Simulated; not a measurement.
Species: Eu42+. Configuration: [Ar] 3d3.

All-electron calculation, Dirac Kohn-Sham, BLYP, spin-unpolarised, spherical densities, point nucleus; open shells fill j = l - 1/2 first. Program: a radial shooting solver on a logarithmic mesh with Libxc functionals.

Energy parts (Ry):
total: -18835.3683
kinetic: 20710.0899
electron-nucleus: -42218.9720
Hartree: 2995.1184
exchange-correlation: -321.6046

Orbitals (lengths in bohr, moments of r in powers of bohr):
| orbital | occ. | eigenvalue (Ry) | <r^2> | <r> | <r^4> |
|---|---|---|---|---|---|
| 1s1/2 | 2 | -3727.169 | 0.0006790 | 0.02231 | 1.224e-06 |
| 2s1/2 | 2 | -753.8238 | 0.01046 | 0.09393 | 0.0001882 |
| 2p1/2 | 2 | -725.3581 | 0.007598 | 0.07850 | 0.0001163 |
| 2p3/2 | 4 | -677.1108 | 0.008792 | 0.08508 | 0.0001503 |
| 3s1/2 | 2 | -277.0613 | 0.06281 | 0.2346 | 0.005822 |
| 3p1/2 | 2 | -265.8479 | 0.05744 | 0.2226 | 0.005078 |
| 3p3/2 | 4 | -254.3783 | 0.06283 | 0.2332 | 0.006023 |
| 3d3/2 | 3 | -237.0697 | 0.04768 | 0.2027 | 0.003836 |
| 3d5/2 | 0 | -234.4064 | 0.04911 | 0.2060 | 0.004043 |
| 4s1/2 | 0 | -141.6946 | 0.2339 | 0.4559 | 0.07537 |
| 4p1/2 | 0 | -136.8878 | 0.2290 | 0.4494 | 0.07340 |
| 4p3/2 | 0 | -132.8395 | 0.2445 | 0.4646 | 0.08328 |

The highest occupied level is 3d3/2 at -3225.5 eV. The density falls to 0.001 e/bohr^3 at r = 0.72 bohr.

The run behind this took 0.06 s of wall time on one thread (processor not recorded).
